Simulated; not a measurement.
Reactions of `C[CH2][AlH][SiH3]`.

Isolated molecules relaxed with PBE0-D4/def2-TZVP; ΔE leaves out vibrations. CCSD(T)/CBS adds triple-zeta CCSD(T) − MP2 to the extrapolated MP2 energy (def2 sets, frozen cores). This one scheme is used for every species. Functionals use def2-TZVPP. B3LYP here is the variant with VWN-RPA as its local correlation; programs differ in this. Triplets are unrestricted, without spin–orbit coupling. Elements past krypton have def2 core potentials. For Ge, In, Sn outer-core shells are correlated without core-valence functions, which leaves a few kJ/mol of doubt a bond. Scalar relativity is left out up to krypton. Each species was taken in one conformer, which may not be the lowest.

| reaction | CCSD(T)/CBS(def2) (kJ/mol) |
| --- | --- |
| `C[CH2][AlH][SiH3]` → `[CH3][AlH][SiH3]` + `[CH2]` (triplet) | 419 |
| `C[CH2][AlH][SiH3]` + H₂ → `C[CH2][AlH2]` + SiH₄ | -12 |
| `C[CH2][AlH][SiH3]` + `O[SiH2][GeH3]` → `CO[SiH2][GeH3]` + `[CH3][AlH][SiH3]` | ? |
| `C[CH2][AlH][SiH3]` + H₂O → `C[CH2][AlH][OH]` + SiH₄ | -136 |
| `C[CH2][AlH][SiH3]` + `[NH2][In]([Cl])[O][SiH3]` → `[SiH3][O][AlH][SiH3]` + `C[CH2][In]([NH2])[Cl]` | -121 |
| `C[CH2][AlH][SiH3]` + `O[SiH3]` → `C[CH2][AlH][O][SiH3]` + SiH₄ | ? |
| `C[CH2][AlH][SiH3]` + `[NH2][SnH3]` → `CC[NH][SnH3]` + `[AlH2][SiH3]` | 61 |
| `C[CH2][AlH][SiH3]` → `C[CH2][AlH2]` + `[SiH2]` | ? |
| `C[CH2][AlH][SiH3]` → `C[SiH2][CH2][AlH2]` | -63 |
| `C[CH2][AlH][SiH3]` + H–F → `F[SiH3]` + `C[CH2][AlH2]` | -117 |

Question: Fill in the missing values. (An estimate is asked.)

Answer: Computed: `C[CH2][AlH][SiH3]` + `O[SiH2][GeH3]` → `CO[SiH2][GeH3]` + `[CH3][AlH][SiH3]`: +38.0 kJ/mol; `C[CH2][AlH][SiH3]` + `O[SiH3]` → `C[CH2][AlH][O][SiH3]` + SiH₄: -164.9 kJ/mol; `C[CH2][AlH][SiH3]` → `C[CH2][AlH2]` + `[SiH2]`: +244.5 kJ/mol.

Largest T1 diagnostic: 0.014, for `[NH2][In]([Cl])[O][SiH3]`.

Wall times of runs on species here (2 to 14 atoms): PBE0-D4/def2-TZVPP single point (22 runs), 0.05 to 23 s each on 2 to 4 threads, plus one NVIDIA H100 GPU for one of the runs; PBE0-D4/def2-TZVP vibrational analysis (18 runs), 0.15 s to 3.5 min each on 2 to 4 threads. They ran on various AMD EPYC, Arm Neoverse and Intel Xeon processors (where recorded). Some hosts and some GPUs were shared with other jobs. The program was a development build.
